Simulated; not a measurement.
`CNBS` + H₂ → `BNC` + H₂S  (hydrogenolysis of a B–S bond)

Gas-phase electronic energies from the program, PBE0-D4/def2-TZVP geometries. CCSD(T)/CBS adds triple-zeta CCSD(T) − MP2 to the extrapolated MP2 energy (def2 sets, frozen cores). This one scheme is used for every species. DFT in def2-TZVPP. B3LYP here is the variant with VWN-RPA as its local correlation; programs differ in this. Each species was taken in one conformer, which may not be the lowest.

`CNBS`:

Cartesian coordinates in Å:
```
C 0.271 -0.277 1.514
N 0.041 0.474 0.303
B -0.166 -0.064 -0.961
S -0.441 1.038 -2.383
H 1.243 -0.040 1.957
H -0.503 -0.082 2.263
H 0.255 -1.342 1.280
H 0.038 1.474 0.433
H -0.162 -1.249 -1.111
H -0.576 0.067 -3.295
```

H₂:

```xyz
2

H     0.116    0.261    0.240
H    -0.116   -0.261   -0.240
```

`BNC`:

Z-matrix (Å, degrees):
```
C
N 1 1.444
H 1 1.090 2 109.0
H 1 1.094 2 111.6 3 119.5
H 1 1.094 2 111.6 3 -119.5
B 2 1.383 1 126.9 3 0.1
H 2 1.008 1 113.9 3 -179.9
H 6 1.197 2 118.8 1 180.0
H 6 1.199 2 118.9 1 -0.0
```

H₂S:

Cartesian coordinates in Å:
```
S -0.350 0.230 0.456
H 0.352 -0.902 0.306
H -0.002 0.672 -0.762
```

```json
{"level": "B3LYP", "ΔE (kcal/mol)": "8.3"}
{"level": "CCSD/CBS(def2)", "ΔE (kcal/mol)": "9.2"}
```

(1) What does CCSD(T)/CBS give? (An estimate is asked.)

Largest T1 diagnostic among the species: 0.012.

Results:

(1) The program gave: +10.4 kcal/mol. The listed levels differ from it by -2.1, -1.2 kcal/mol.

The D4 term adds +1.9 kcal/mol with B3LYP and +1.0 kcal/mol with PBE0; it sums over pairs of atoms, weighted by their polarisabilities, and B3LYP, whose exchange is more repulsive, gets the larger term. At CCSD(T), def2-SVP lies −0.7 kcal/mol from the extrapolated value and def2-TZVPP −0.5 kcal/mol.

CCSD(T)/CBS has its own doubt, a few kJ/mol and more with outer-core shells, so smaller differences from it don't rank the levels.

Wall times of runs on species here (2 to 10 atoms): CCSD(T)/def2-SVP single point (4 runs), 0.1 to 3.7 s each; PBE0-D4/def2-TZVPP single point (4 runs), 0.05 to 3.6 s each; PBE0-D4/def2-TZVP relaxation (4 runs), 0.15 to 25 s each; CCSD(T)/def2-TZVPP single point (4 runs), 0.1 s to 1.7 min each; PBE0-D4/def2-TZVP vibrational analysis (4 runs), 0.15 s to 2.4 min each. They ran on 2 to 4 threads of Arm Neoverse V1 or Arm Neoverse V2 (where recorded). Some hosts were shared with other jobs. The program was a development build.
